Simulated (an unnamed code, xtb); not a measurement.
Two isomers of C5H6S2

Structure I: `Cc1ccsc1S`, a singlet. Structure II: `Cc1ccc(S)s1`, a singlet. Both are isolated molecules in the gas phase, relaxed with PBE0-D3(BJ)/def2-SVP; the shapes shown needn't be the lowest conformers.

I (Å):

```xyz
13

C     1.6625   -0.4428    2.1493
C     0.8917   -0.7234    0.9017
C     0.9769    0.0676   -0.2844
C     0.1752   -0.3838   -1.2987
C     0.0011   -1.7681    0.7434
S    -0.6995   -1.7829   -0.8421
S    -0.3746   -3.0464    1.8898
H     1.3929    0.5406    2.5663
H     1.4605   -1.2089    2.9100
H     2.7453   -0.4271    1.9495
H     1.6184    0.9461   -0.3745
H     0.0580    0.0400   -2.2956
H    -1.4736   -2.4812    2.4451
```

II (Å):

```xyz
13

C     1.2417    0.1890    2.7909
C     0.9072   -0.4424    1.4818
C     0.3217    0.1385    0.3827
C     0.1270   -0.7627   -0.6986
C     0.5648   -2.0334   -0.4180
S     0.6006   -3.4117   -1.5054
S     1.2391   -2.1115    1.1789
H     0.6938   -0.2807    3.6232
H     2.3165    0.1138    3.0194
H     0.9743    1.2546    2.7691
H     0.0332    1.1910    0.3591
H    -0.3217   -0.4981   -1.6568
H    -0.4508   -4.0852   -0.9806
```

Q: Estimate E(II) − E(I) at the level CCSD(T)/def2-SVP + ΔMP2/def2-TZVPP.

A: Too close to call at this level: CCSD(T)/def2-SVP + ΔMP2/def2-TZVPP gives E(II) − E(I) = +0.021 eV.

The same difference at several levels:

```
                             level              geometry  E(II) − E(I) (eV)  departure from the last row (eV)  job, with rough time for the two
                          GFN2-xTB              GFN2-xTB              −0.016                            −0.037                      optimisation
                         HF/STO-3G              GFN2-xTB              −0.059                            −0.081               single point, 0.4 s
                r2SCAN-D4/def2-SVP              GFN2-xTB              −0.023                            −0.044               single point, 4.1 s
              PBE0-D3(BJ)/def2-SVP  PBE0-D3(BJ)/def2-SVP              +0.025                            +0.003               optimisation, 2 min
                       HF/def2-SVP  PBE0-D3(BJ)/def2-SVP              −0.023                            −0.044           part of the CCSD(T) run
                      MP2/def2-SVP  PBE0-D3(BJ)/def2-SVP              +0.018                            −0.003           part of the CCSD(T) run
                  CCSD(T)/def2-SVP  PBE0-D3(BJ)/def2-SVP              +0.014                            −0.008                      single point
CCSD(T)/def2-SVP + ΔMP2/def2-TZVPP  PBE0-D3(BJ)/def2-SVP              +0.021                                                  single point, 64 s
```

As drawn, both hold the same kinds of bond in the same numbers.

The largest departure from CCSD(T)/def2-SVP + ΔMP2/def2-TZVPP is that of HF/STO-3G, 0.081 eV. The last row adds to CCSD(T) the change of the MP2 difference between the two basis sets, here +0.008 eV.

With thermal terms from frequencies at re-optimised GFN2-xTB minima (ideal gas, soft modes damped towards free rotors, one conformer each, 298.15 K, 1 atm): on the last row, ΔE + ΔZPE = +0.020, ΔH = +0.022, ΔG = +0.015 eV.

The correlated steps freeze 15 core orbitals. Programs: unnamed code, xtb 6.7.1; the last row on 4 threads of Arm Neoverse V1 on a shared host.
